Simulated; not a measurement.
Neutral praseodymium, 59 electrons, occupied as [Kr] 4d10 4f3 5s2 5p4 6s2 7s2 (not the ground configuration). Method: scalar-relativistic Kohn-Sham, LDA (Slater exchange, VWN5 correlation), spin-polarised, spherical densities, finite nucleus; open shells are filled with parallel spins first (spin-orbit coupling, left out, can overturn this in heavy ions); Fermi nuclear charge, rms radius 4.8919 fm; computed with a radial shooting solver on a logarithmic mesh with Libxc functionals.

Unscreened Slater integrals over Kohn-Sham orbitals (hartree). They are taken over the spin-up orbitals.

integral,value
"F0(7s,7s)",0.11224
"F0(7s,6s)",0.13842
"G0(7s,6s)",0.0071258
"F0(7s,4f)",0.15020
"G3(7s,4f)",0.0028449
"F0(7s,5p)",0.14719
"G1(7s,5p)",0.0041118
"F0(6s,6s)",0.25984
"F0(6s,4f)",0.33479
"G3(6s,4f)",0.017880
"F0(6s,5p)",0.31750
"G1(6s,5p)",0.028259
"F0(4f,4f)",0.88586
"F2(4f,4f)",0.41090
"F4(4f,4f)",0.25567
"F6(4f,4f)",0.18332
"F0(4f,5p)",0.62510
"F2(4f,5p)",0.23853
"G2(4f,5p)",0.14100
"G4(4f,5p)",0.10674
"F0(5p,5p)",0.53687
"F2(5p,5p)",0.29081

Derived for the open shells (J is the average intra-shell exchange parameter used in DFT+U). 4f: F4/F2 = 0.622, F6/F2 = 0.446, J = (286 F2 + 195 F4 + 250 F6)/6435 = 0.03313 hartree. 5p: J = F2/5 = 0.05816 hartree.

The calculation behind this took 0.26 s (wall time) on one thread (processor not recorded).
